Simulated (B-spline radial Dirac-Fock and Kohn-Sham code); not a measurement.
## Electron momentum distribution of Pu²⁺: Compton profiles

System: the Pu²⁺ ion in the configuration [Rn] 5f6.

These are calculated numbers from a radial B-spline solver; the model is the impulse approximation on Dirac-Fock densities. pz is in atomic units of momentum; subshell profiles are per electron, for a selection of subshells; open shells are spread over both j values by their weights.

```tsv
pz	J total	J 2p3/2	J 4d5/2	J 5s1/2	J 6p3/2
0.6	9.297	0.0149	0.0586	0.205	0.374
0.8	8.646	0.0149	0.0586	0.190	0.301
1	7.934	0.0149	0.0586	0.171	0.216
1.2	7.271	0.0149	0.0586	0.151	0.140
1.4	6.715	0.0149	0.0586	0.131	0.0839
1.6	6.266	0.0149	0.0585	0.111	0.0487
1.8	5.898	0.0149	0.0585	0.0931	0.0301
2	5.576	0.0149	0.0585	0.0768	0.0221
2.5	4.839	0.0149	0.0582	0.0466	0.0192
3	4.136	0.0149	0.0577	0.0310	0.0173
4	3.041	0.0148	0.0553	0.0244	0.00727
5	2.437	0.0148	0.0503	0.0230	0.00245
7	1.809	0.0148	0.0342	0.00979	0.00175
10	1.123	0.0145	0.0122	0.00310	0.000487
15	0.5564	0.0136	0.00254	0.00165	0.000186
20	0.3194	0.0119	0.00230	0.000374	9.08e-05
30	0.1294	0.00763	0.000976	0.000242	1.34e-05
40	0.06256	0.00415	0.000263	7.55e-05	1.19e-05
60	0.02066	0.00105	2.07e-05	9.29e-06	3.95e-06
100	0.004956	8.58e-05	< 1e-6	6.17e-06	< 1e-6
```

Q: What is the peak value J(0), and which subshell contributes most to it?

A: J(0) = 10.11. The 6p3/2 subshell gives the largest part, 17 %.

Mean momentum ⟨p⟩ by subshell (a.u.): 1s1/2 116, 2s1/2 41.2, 2p1/2 53.4, 2p3/2 42.4, 3s1/2 20.4, 3p1/2 24.2, 3p3/2 20.9, 3d3/2 25.1, 3d5/2 24.2, 4s1/2 10.9, 4p1/2 12.3, 4p3/2 10.9, 4d3/2 12.3, 4d5/2 11.9, 4f5/2 13.0, 4f7/2 12.8, 5s1/2 5.47, 5p1/2 5.88, 5p3/2 5.25, 5d3/2 5.32, 5d5/2 5.13, 5f5/2 3.84, 5f7/2 3.72, 6s1/2 2.27, 6p1/2 2.30, 6p3/2 1.95.
